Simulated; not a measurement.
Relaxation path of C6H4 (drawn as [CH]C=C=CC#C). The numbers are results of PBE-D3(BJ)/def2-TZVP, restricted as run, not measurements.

```xyz
10

C     -1.6056     0.7225    -0.2742
C     -2.0613     0.5728     1.1330
C      2.4321    -1.0423     0.8466
C      1.7046    -0.5224     0.0380
C      0.8390     0.0967    -0.9256
C     -0.3834     0.4097    -0.5998
H     -2.2858     1.0968    -1.0273
H     -2.9120    -0.1386     1.1760
H      3.0706    -1.4987     1.5566
H      1.2017     0.3035    -1.9232
```
Charge 0, spin multiplicity 1.

Energy above the end point at the optimiser's evaluations (trial steps that it rejected included):

| evaluation | kcal/mol |
|---|---|
| 1 | 97.29 |
| 2 | 72.95 |
| 3 | 57.68 |
| 4 | 45.36 |
| 5 | 30.98 |
| 6 | 16.31 |
| 7 | 7.48 |
| 8 | 8.36 |
| 9 | 2.59 |
| 10 | 0.59 |
| 11 | 0.14 |
| 12 | 0.03 |
| 13 | 0.02 |
| 14 | 0.28 |
| 15 | 0.01 |
| 16 | 0.00 |
| 17 | 0.00 |
| 18 | 0.00 |

Distances along the way (Å):

```csv
evaluation,C2–C6
1,2.42
4,1.91
7,1.40
11,1.43
14,1.43
18,1.44
```

Outcome: it rearranges (formed C2–C6), SMILES C#CC=C1C=C1; minimum (Cs). Another start of this set ends 14.4 kcal/mol lower at this level (C#CC=C=C=C; Cs).
